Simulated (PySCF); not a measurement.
**29Si chemical shifts**

Theoretical values (PySCF 2.14): structure optimised with GFN2-xTB, shieldings: GIAO PBE0/pcSseg-1. Non-relativistic Hamiltonian, single conformer, rapidly exchanging positions averaged, isolated molecule.

Shieldings were converted by a linear fit to measured shifts: 29Si: δ = 279.94 − 0.822σ (rms 8.9 ppm, 72 shifts, 25.8 ppm with the 6 outliers that the fit left out vs TMS, solution or neat liquid). A few per cent of atoms miss by over 2 rms, more outside the fitted compound classes.

Question: Give the 29Si shifts of `F[SiH2]N(CC[SiH3])C1CC1`, `C[C@@H](C#N)[Si](F)(F)F`, `C=C(F)C[Si@](C)([SiH3])OC`, `CO[C@@H](F)[SiH2][SiH2]C1CC1`, `CC[C@@H]1C[C@H]1N([SiH3])[SiH2]F`, `C#C[Si@H](N)C(F)(F)F`.

Answer: 
```tsv
compound	environment	δ (ppm)
[F:1][SiH2:2][N:3]([CH2:4][CH2:5][SiH3:6])[CH:7]1[CH2:8][CH2:9]1	Si2: silicon bonded to F, N, 2 H	-20.5
[F:1][SiH2:2][N:3]([CH2:4][CH2:5][SiH3:6])[CH:7]1[CH2:8][CH2:9]1	Si6: silicon bonded to C, 3 H	-69.6
C[C@@H](C#N)[Si](F)(F)F	silicon bonded to C, 3 F	-58.6
[CH2:1]=[C:2]([F:3])[CH2:4][Si@:5]([CH3:6])([SiH3:7])[O:8][CH3:9]	Si5: silicon bonded to 2 C, O, Si	9.0
[CH2:1]=[C:2]([F:3])[CH2:4][Si@:5]([CH3:6])([SiH3:7])[O:8][CH3:9]	Si7: silicon bonded to Si, 3 H	-115.7
[CH3:1][O:2][C@@H:3]([F:4])[SiH2:5][SiH2:6][CH:7]1[CH2:8][CH2:9]1	Si6: silicon bonded to C, Si, 2 H	-57.5
[CH3:1][O:2][C@@H:3]([F:4])[SiH2:5][SiH2:6][CH:7]1[CH2:8][CH2:9]1	Si5: silicon bonded to C, Si, 2 H	-68.1
[CH3:1][CH2:2][C@@H:3]1[CH2:4][C@H:5]1[N:6]([SiH3:7])[SiH2:8][F:9]	Si8: silicon bonded to F, N, 2 H	-24.3
[CH3:1][CH2:2][C@@H:3]1[CH2:4][C@H:5]1[N:6]([SiH3:7])[SiH2:8][F:9]	Si7: silicon bonded to N, 3 H	-53.3
C#C[Si@H](N)C(F)(F)F	silicon bonded to 2 C, N, H	-53.7
```

Question: Match the shifts -23.0, -51.7, -63.9 ppm to `CCO[Si]1(N)OCCCO1`, `CN[Si@@H](OC)[C@H](C)C(=O)O`, `CC#C[C@@]1([SiH3])C[C@H]1C(C)=O`.

Answer: -23.0: CN[Si@@H](OC)[C@H](C)C(=O)O (silicon bonded to C, N, O, H); -51.7: CC#C[C@@]1([SiH3])C[C@H]1C(C)=O (silicon bonded to C, 3 H); -63.9: CCO[Si]1(N)OCCCO1 (silicon bonded to N, 3 O, in a 6-membered ring).

Run times: 9 timed runs behind this (PBE0/pcSseg-1 NMR shielding; inputs of 12 to 23 atoms) took 36 s to 5 min of wall time each (median 1.7 min), on one thread of various AMD EPYC, Arm Neoverse and Intel Xeon processors. The hosts were shared, so the times are rough.
